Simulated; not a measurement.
Cm III, 94 electrons, occupied as [Rn] 5f8. Calculated with a radial shooting solver on a logarithmic mesh with Libxc functionals: Dirac Kohn-Sham, PBE, spin-unpolarised, spherical densities, finite nucleus; open shells are shared between the two j in proportion to 2j + 1; Fermi nuclear charge, rms radius 5.8153 fm.

Radial electron density D(r) = 4 pi r^2 rho(r):

```
   r/bohr * D(r) (the largest magnitude, 187, reaches the edge; | marks zero)
0.0008136 |      *
 0.001094 |         *
 0.001471 |             *
 0.001977 |                  *
 0.002658 |                        *
 0.003574 |                               *
 0.004767 |                                      *
 0.006409 |                                           *
 0.008616 |                                            *
  0.01158 |                                         *
  0.01558 |                                      *
  0.02094 |                                        *
  0.02815 |                                                *
  0.03755 |                                                      *
  0.05048 |                                                  *
  0.06788 |                                            *
  0.09126 |                                                 *
   0.1227 |                                                    *
    0.165 |                                     *
   0.2218 |                                   *
   0.2958 |                                      *
   0.3977 |                      *
   0.5347 |             *
   0.7189 |           *
   0.9665 |      *
    1.299 |   *
    1.747 | *
     2.33 |*
    3.133 *
    4.212 *
    5.663 *
```

D(r) has 4 maxima, at r = 0.00815, 0.0397, 0.111, 0.273 bohr, and minima at 0.0170, 0.0695, 0.195 bohr, inside which lie 2.10, 10.83, 30.19 electrons.

The run behind this took 0.26 s of wall time on one thread (processor not recorded).
